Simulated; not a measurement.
`BC(=O)N=C`, relaxed with RKS PBE-D4/def2-SVP from a rough embedded geometry. The force threshold is 0.03 eV/Å; the program also tests the step.

Charge 0, multiplicity 1.

Start:

```xyz
9

B    -1.551    1.075    0.112
C    -0.364    0.189   -0.365
O    -0.224   -0.036   -1.606
N     0.550   -0.264    0.599
C     1.596   -1.037    0.253
H    -1.750    1.213    1.306
H    -2.360    1.494   -0.630
H     1.818   -1.232   -0.754
H     2.285   -1.401    1.085
```

```json
{"step": "1", "energy (eV)": "-6337.3916", "largest force (eV/Å)": "4.026", "largest move (Å)": "0.000"}
{"step": "2", "energy (eV)": "-6337.5486", "largest force (eV/Å)": "1.948", "largest move (Å)": "0.178"}
{"step": "3", "energy (eV)": "-6337.7430", "largest force (eV/Å)": "1.216", "largest move (Å)": "0.133"}
{"step": "4", "energy (eV)": "-6337.7532", "largest force (eV/Å)": "0.831", "largest move (Å)": "0.139"}
{"step": "5", "energy (eV)": "-6337.8000", "largest force (eV/Å)": "0.238", "largest move (Å)": "0.088"}
{"step": "6", "energy (eV)": "-6337.8425", "largest force (eV/Å)": "0.539", "largest move (Å)": "0.157"}
{"step": "7", "energy (eV)": "-6337.8692", "largest force (eV/Å)": "0.347", "largest move (Å)": "0.054"}
{"step": "8", "energy (eV)": "-6337.9621", "largest force (eV/Å)": "0.461", "largest move (Å)": "0.196"}
{"step": "9", "energy (eV)": "-6338.0300", "largest force (eV/Å)": "0.823", "largest move (Å)": "0.192"}
{"step": "10", "energy (eV)": "-6338.1320", "largest force (eV/Å)": "0.491", "largest move (Å)": "0.200"}
{"step": "11", "energy (eV)": "-6338.1928", "largest force (eV/Å)": "0.401", "largest move (Å)": "0.195"}
{"step": "12", "energy (eV)": "-6338.2428", "largest force (eV/Å)": "0.465", "largest move (Å)": "0.200"}
{"step": "13", "energy (eV)": "-6338.2691", "largest force (eV/Å)": "0.670", "largest move (Å)": "0.197"}
{"step": "14", "energy (eV)": "-6338.2920", "largest force (eV/Å)": "0.518", "largest move (Å)": "0.087"}
{"step": "15", "energy (eV)": "-6338.3481", "largest force (eV/Å)": "0.351", "largest move (Å)": "0.113"}
{"step": "16", "energy (eV)": "-6338.3823", "largest force (eV/Å)": "1.194", "largest move (Å)": "0.195"}
{"step": "17", "energy (eV)": "-6338.4268", "largest force (eV/Å)": "1.217", "largest move (Å)": "0.101"}
{"step": "18", "energy (eV)": "-6338.4765", "largest force (eV/Å)": "0.946", "largest move (Å)": "0.102"}
{"step": "19", "energy (eV)": "-6338.5290", "largest force (eV/Å)": "0.699", "largest move (Å)": "0.195"}
{"step": "20", "energy (eV)": "-6338.5471", "largest force (eV/Å)": "0.688", "largest move (Å)": "0.051"}
{"step": "21 (rejected)", "energy (eV)": "-6338.5220", "largest force (eV/Å)": "1.295", "largest move (Å)": "0.200"}
{"step": "22", "energy (eV)": "-6338.5709", "largest force (eV/Å)": "0.258", "largest move (Å)": "0.099"}
{"step": "23", "energy (eV)": "-6338.5768", "largest force (eV/Å)": "0.169", "largest move (Å)": "0.100"}
{"step": "24", "energy (eV)": "-6338.5788", "largest force (eV/Å)": "0.144", "largest move (Å)": "0.029"}
{"step": "25", "energy (eV)": "-6338.5800", "largest force (eV/Å)": "0.093", "largest move (Å)": "0.013"}
{"step": "26", "energy (eV)": "-6338.5806", "largest force (eV/Å)": "0.075", "largest move (Å)": "0.059"}
{"step": "27", "energy (eV)": "-6338.5813", "largest force (eV/Å)": "0.038", "largest move (Å)": "0.016"}
{"step": "28", "energy (eV)": "-6338.5813", "largest force (eV/Å)": "0.032", "largest move (Å)": "0.011"}
{"step": "29", "energy (eV)": "-6338.5814", "largest force (eV/Å)": "0.025", "largest move (Å)": "0.009"}
```

End:

```xyz
9

B    -1.633    0.963   -0.092
C    -0.249    0.255   -0.296
O    -0.870    0.408   -1.417
N     0.937   -0.167   -0.038
C     1.752   -1.042    0.385
H    -2.553    0.260    0.287
H    -1.629    2.175    0.019
H     1.436   -2.087    0.584
H     2.809   -0.766    0.567
```

Run time 39 s (2 threads of an Arm Neoverse V2 on a shared host); peak host memory 0.14 GiB.
